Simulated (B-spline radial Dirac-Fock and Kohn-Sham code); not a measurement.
**X-ray form factors of bohrium in several charge states**

Level of theory: Dirac-Fock orbitals of the configuration average with a finite nucleus; a radial B-spline solver.

Configurations: Bh⁴⁺ [Rn] 5f14 6d3; Bh⁵⁺ [Rn] 5f14 6d2; Bh⁶⁺ [Rn] 5f14 6d1; Bh³⁰⁺ [Xe] 4f14 5d9; Bh³¹⁺ [Xe] 4f14 5d8; Bh³²⁺ [Xe] 4f14 5d7. The first column is f₀ of Bh⁴⁺, the others are differences from it.

| s (Å⁻¹) | Bh⁴⁺ | Δ Bh⁵⁺ | Δ Bh⁶⁺ | Δ Bh³⁰⁺ | Δ Bh³¹⁺ | Δ Bh³²⁺ |
| --- | --- | --- | --- | --- | --- | --- |
| 0 | 103.000 | -1.000 | -2.000 | -26.000 | -27.000 | -28.000 |
| 0.1 | 99.728 | -0.701 | -1.435 | -23.383 | -24.350 | -25.318 |
| 0.2 | 91.713 | -0.189 | -0.428 | -17.271 | -18.143 | -19.019 |
| 0.3 | 82.209 | +0.073 | +0.132 | -10.742 | -11.473 | -12.210 |
| 0.4 | 73.274 | +0.093 | +0.199 | -5.593 | -6.157 | -6.729 |
| 0.5 | 65.587 | +0.037 | +0.087 | -2.204 | -2.595 | -2.997 |
| 0.7 | 53.821 | -0.023 | -0.048 | +0.582 | +0.475 | +0.359 |
| 0.9 | 45.560 | -0.011 | -0.026 | +0.730 | +0.772 | +0.810 |
| 1.1 | 39.519 | +0.003 | +0.005 | +0.234 | +0.303 | +0.372 |
| 1.4 | 32.810 | +0.004 | +0.009 | -0.269 | -0.258 | -0.245 |

Values without a named source are computed, but for edge energies of neutral atoms, which are taken from tables.
